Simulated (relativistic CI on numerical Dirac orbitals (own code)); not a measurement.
## Energy levels of Cm5+

Method of calculation: Dirac-Coulomb-Breit CI, separate exchange-only KLI orbitals for each configuration, model QED (radiative potential, 1s self-energy scaled to tabulated hydrogen-like ionisation energies), valence Slater integrals scaled by 0.7 (own radial code, finite nucleus).

Configuration list (outside the closed core [Rn]): 5f5.

The lowest level is 5f5 6H°_5/2, with 52 % of that term; Hund's rules for 5f5 give 6H° with J = 5/2, in agreement.

```tsv
No.	Configuration	Term	J	E (cm⁻¹)	%	Landé g	jj configuration (%)
1	5f5	6H°	5/2	0.0	52	0.497	5f5/2^5 (66)
2	5f5	6H°	7/2	5653.6	72	0.884	5f5/2^4 5f7/2 (76)
3	5f5	6F°	5/2	9076.5	32	1.049	5f5/2^4 5f7/2 (59)
4	5f5	6F°	3/2	9668.5	57	0.922	5f5/2^4 5f7/2 (82)
5	5f5	6H°	9/2	10082.4	78	1.061	5f5/2^3 5f7/2^2 (55)
6	5f5	6F°	1/2	10582.6	73	-0.455	5f5/2^4 5f7/2 (62)
7	5f5	6H°	11/2	13276.3	68	1.141	5f5/2^3 5f7/2^2 (44)
8	5f5	6F°	7/2	13914.9	56	1.281	5f5/2^3 5f7/2^2 (49)
9	5f5	4I°	15/2	15204.4	20	1.058	5f5/2^4 5f7/2 (84)
10	5f5	6H°	13/2	15469.7	48	1.159	5f5/2^4 5f7/2 (44)
11	5f5	6F°	9/2	17779.1	60	1.327	5f5/2^3 5f7/2^2 (40)
12	5f5	6F°	5/2	18897.4	46	1.003	5f5/2^3 5f7/2^2 (71)
13	5f5	6H°	15/2	20569.4	37	1.087	5f5/2^3 5f7/2^2 (74)
14	5f5	6F°	11/2	20937.4	38	1.231	5f5/2^4 5f7/2 (41)
15	5f5	4F°	3/2	21131.0	66	0.622	5f5/2^3 5f7/2^2 (79)
16	5f5	4I°	9/2	21641.5	54	0.877	5f5/2^3 5f7/2^2 (60)
17	5f5	4L°	13/2	22122.2	45	0.974	5f5/2^3 5f7/2^2 (45)
18	5f5	4K°	11/2	22270.9	39	1.048	5f5/2^3 5f7/2^2 (53)
19	5f5	4P°	5/2	22739.2	31	1.337	5f5/2^3 5f7/2^2 (56)
20	5f5	4G°	7/2	24326.3	41	1.038	5f5/2^3 5f7/2^2 (64)
21	5f5	4M°	17/2	24786.6	63	1.010	5f5/2^3 5f7/2^2 (96)
22	5f5	2P°	1/2	24989.6	67	0.413	5f5/2^3 5f7/2^2 (59)
23	5f5	6P°	3/2	26474.7	47	1.927	5f5/2^3 5f7/2^2 (67)
24	5f5	4G°	9/2	27835.0	44	1.065	5f5/2^3 5f7/2^2 (82)
25	5f5	4L°	15/2	28026.8	50	1.005	5f5/2^3 5f7/2^2 (80)
26	5f5	2G°	7/2	28178.0	37	0.868	5f5/2^3 5f7/2^2 (47)
27	5f5	4M°	19/2	28557.2	56	1.056	5f5/2^3 5f7/2^2 (76)
28	5f5	4I°	9/2	29151.5	28	1.033	5f5/2^4 5f7/2 (40)
29	5f5	4H°	11/2	29385.2	33	1.103	5f5/2^3 5f7/2^2 (63)
30	5f5	4F°	5/2	29492.7	47	0.872	5f5/2^3 5f7/2^2 (48)
```

Energies count from the lowest computed level; ° marks odd parity. Filled j subshells are mostly left out of the jj labels.

The mean weight of the leading LS term, summed over parents, in these 30 levels is 50 %, and that of the leading jj configuration (from the same eigenvectors) 62 %, so jj coupling describes them better and the LS labels are nominal.

One configuration and one scale for all Slater integrals: terms of lower spin can come out thousands of cm⁻¹ low, and their order can be wrong.

LS names give the leading component of a level, which can be under half, so a name can repeat, a term be missing and a line seem to break the LS rules.

Time and hardware: the run behind this needed 0.18 s of wall time on one thread (processor not recorded).
